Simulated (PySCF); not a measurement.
Compound: C9H18.
Bonds: C1–C2, C2–C3, C2–C4, C2–C5, C5–C6, C6–C7, C7–C8, C8–C9, C5–C9. Hydrogens: H10, H11, H12 on C1; H13, H14, H15 on C3; H16, H17, H18 on C4; H19 on C5; H20, H21 on C6; H22, H23 on C7; H24, H25 on C8; H26, H27 on C9.

The same species was optimised twice, with GFN2-xTB and with PBE0-D3(BJ)/def2-SVP (PySCF), and the same property calculations (PySCF, gas phase) were run on both structures.

| coordinate | GFN2-xTB | PBE0-D3(BJ)/def2-SVP | change |
| --- | --- | --- | --- |
| C7–C8 (Å) | 1.528 | 1.547 | +0.019 |
| C5–C6 (Å) | 1.544 | 1.532 | -0.012 |
| C8–C9 (Å) | 1.524 | 1.534 | +0.010 |
| C6–C7 (Å) | 1.538 | 1.534 | -0.004 |
| C5–C9 (Å) | 1.534 | 1.532 | -0.002 |
| C2–C5 (Å) | 1.544 | 1.545 | +0.001 |
| C2–C3 (Å) | 1.533 | 1.532 | -0.001 |
| C1–C2 (Å) | 1.533 | 1.532 | -0.001 |
| C2–C4 (Å) | 1.530 | 1.531 | +0.001 |
| C7–C8–C9 (°) | 102.9 | 105.7 | +2.8 |
| C6–C5–C9 (°) | 104.2 | 101.8 | -2.4 |
| C5–C6–C7 (°) | 106.5 | 104.5 | -2.0 |
| C2–C5–C6 (°) | 115.4 | 117.0 | +1.6 |
| C5–C9–C8 (°) | 103.0 | 104.5 | +1.5 |
| C2–C5–C9 (°) | 115.9 | 117.1 | +1.2 |
| C4–C2–C5 (°) | 113.1 | 112.4 | -0.7 |
| C6–C7–C8 (°) | 105.1 | 105.7 | +0.6 |
| C1–C2–C5–C6 (°) | -58 | -60 | -2 |

Rotational constants: A = 2726, B = 1124, C = 1001 MHz (GFN2-xTB) against A = 2722, B = 1101, C = 980.0 MHz (PBE0-D3(BJ)/def2-SVP). Some torsions differ by more than 30° (C5–C6–C7–C8 -12° against 25°; C6–C7–C8–C9 34° against 0°), so the changes below aren't those of bond lengths and angles alone. Point groups within 0.08 Å: C1 and Cs. Atoms that the bonding makes alike are paired by their places after alignment.

On the GFN2-xTB structure: HOMO (eV) -8.50 [PBE0/pcSseg-1]; LUMO (eV) 1.28 [PBE0/pcSseg-1]; dipole (D) 0.04 [PBE0/pcSseg-1]; GIAO shielding of C1/C3/C4 (mean) (ppm) 157.6 [PBE0/pcSseg-1]; GIAO shielding of C2 (ppm) 152.7 [PBE0/pcSseg-1]; GIAO shielding of C5 (ppm) 132.3 [PBE0/pcSseg-1]; GIAO shielding of C6/C9 (mean) (ppm) 157.1 [PBE0/pcSseg-1]; GIAO shielding of C7/C8 (mean) (ppm) 156.8 [PBE0/pcSseg-1].

Task: What do these properties become on the PBE0-D3(BJ)/def2-SVP structure?

Result: 
```tsv
property	level	on GFN2-xTB	on PBE0-D3(BJ)/def2-SVP	change
HOMO (eV)	PBE0/pcSseg-1	-8.50	-8.51	-0.01
LUMO (eV)	PBE0/pcSseg-1	1.28	1.26	-0.02
dipole (D)	PBE0/pcSseg-1	0.04	0.01	-0.03
energy, GFN2-xTB geometry as zero (kcal/mol)	PBE0/pcSseg-1	0.0	-0.4	-0.4
GIAO shielding of C1/C3/C4 (mean) (ppm)	PBE0/pcSseg-1	157.6	155.1	-2.5
GIAO shielding of C2 (ppm)	PBE0/pcSseg-1	152.7	153.2	+0.5
GIAO shielding of C5 (ppm)	PBE0/pcSseg-1	132.3	130.5	-1.8
GIAO shielding of C6/C9 (mean) (ppm)	PBE0/pcSseg-1	157.1	154.8	-2.3
GIAO shielding of C7/C8 (mean) (ppm)	PBE0/pcSseg-1	156.8	159.3	+2.5
```

The heavy atoms differ by 0.166 Å rms after alignment (one structure mirrored). Among bonds between heavy atoms C7–C8 changes most (+0.019 Å). Changes are differences of the printed values. Neither structure is proved a minimum here.

Wall times with 27 atoms in the input: PBE0/pcSseg-1 NMR shielding (2 runs), 57 s to 1.9 min each; PBE0-D3(BJ)/def2-SVP geometry optimisation, 4.4 min. They ran on one thread (processor not recorded). This isn't a like-for-like benchmark.
